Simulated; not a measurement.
Results of a calculation; reference values are marked as such.
At32+, configuration [Kr] 4d10 4f7. Code: a radial shooting solver on a logarithmic mesh with Libxc functionals. Model: Dirac Kohn-Sham, BLYP, spin-unpolarised, spherical densities, point nucleus; open shells fill j = l - 1/2 first.

Normalised radial functions P(r) = r R(r) (large component), r in bohr:

r,4d5/2,5p1/2
0.001287,0.0000,0.0264
0.001905,0.0002,0.0394
0.002797,0.0005,0.0594
0.00414,0.0014,0.0920
0.006078,0.0041,0.1420
0.008995,0.0120,0.2187
0.01331,0.0337,0.3227
0.01954,0.0877,0.4318
0.02892,0.2146,0.4825
0.04246,0.4588,0.3483
0.06284,0.8310,-0.0758
0.09226,1.1164,-0.5795
0.1365,0.8238,-0.5272
0.2021,-0.3812,0.4166
0.2967,-1.6422,0.9147
0.4391,-1.6347,-0.3548
0.6446,-0.6749,-1.5081
0.954,-0.0922,-0.8307
1.401,-0.0029,-0.1093
2.073,0.0000,-0.0019

4d5/2: eigenvalue -1486.4 eV, 1 radial node at r = 0.182 bohr, <r> = 0.382 bohr, 90 % of the charge inside 0.560 bohr. 5p1/2 (empty): eigenvalue -974.79 eV, 3 radial nodes at r = 0.0594, 0.174, 0.406 bohr, <r> = 0.667 bohr, 90 % of the charge inside 0.935 bohr.

Time and hardware: the calculation behind this took 0.15 s on one thread (processor not recorded).
